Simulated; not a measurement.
Values are calculated unless marked as measured or tabulated.
Problem. Lr62+, configuration [Kr] 4d5. Code: a radial shooting solver on a logarithmic mesh with Libxc functionals. Model: Dirac Kohn-Sham, BLYP, spin-unpolarised, spherical densities, finite nucleus; open shells fill j = l - 1/2 first; Fermi nuclear charge, rms radius 5.95 fm (estimated from 0.836 A^(1/3) + 0.57 fm). Some entries of the table are withheld. Estimate them.

orbital,occ.,eigenvalue (hartree),<r^2> (bohr^2)
1s1/2,2,-5765.690,(1)
2s1/2,2,-1233.366,0.002697
2p1/2,2,-1200.580,(2)
2p3/2,4,-949.3109,(3)
3s1/2,2,-416.5629,(4)
3p1/2,2,-401.5202,0.01523
3p3/2,4,-340.4134,0.02084
3d3/2,4,-317.4592,0.01535
3d5/2,6,-305.9010,0.01678
4s1/2,2,-193.1414,0.06924
4p1/2,2,-186.2638,0.06681
4p3/2,4,-165.8931,0.08407
4d3/2,4,-155.5826,(5)
4d5/2,1,-151.6827,(6)

Solution. 
(1) 1s1/2 <r^2> (bohr^2): 0.0001871
(2) 2p1/2 <r^2> (bohr^2): 0.001798
(3) 2p3/2 <r^2> (bohr^2): 0.002946
(4) 3s1/2 <r^2> (bohr^2): 0.01724
(5) 4d3/2 <r^2> (bohr^2): 0.07697
(6) 4d5/2 <r^2> (bohr^2): 0.08147

The calculation behind this took 0.11 s on one thread (processor not recorded).
